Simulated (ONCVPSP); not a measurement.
## PBE ONCV dataset for selenium (Se), scalar-relativistic all-electron reference.

* Element: Se
* Generator: ONCVPSP 4.0.1
* Type: optimised norm-conserving Vanderbilt (ONCV)
* Functional: PBE
* Relativity: scalar-relativistic
* Frozen core: [Ar] 3d10
* Valence charge: 6
* Reference configuration: 4s2 4p4
* Partial waves: 4s: rc 1.20 bohr, ncon 4, nbas 8, qcut 5.1 1/bohr, 2 projectors, debl 1.5 Ha; 4p: rc 1.95 bohr, ncon 5, nbas 9, qcut 4.3 1/bohr, 1 projector; d scattering state at 0.25 Ha: rc 2.05 bohr, ncon 4, nbas 8, qcut 4.2 1/bohr, 2 projectors, debl 1.9 Ha
* Local potential: polynomial inside 0.80 bohr (lpopt 3, dvloc0 0 Ha)
* Core correction: none

**Question.** Does the generator finish with these settings?

**Answer.** No. ONCVPSP 4.0.1 stopped with "optimize: ERROR ps0norm > uunorm, code will stop": the continuity conditions at rc already need more norm inside rc than the all-electron wave has, so norm conservation cannot be met. It happened in the s channel.

Cost: the ONCVPSP run behind this lasted 0.27 s of wall time on one thread (processor not recorded).
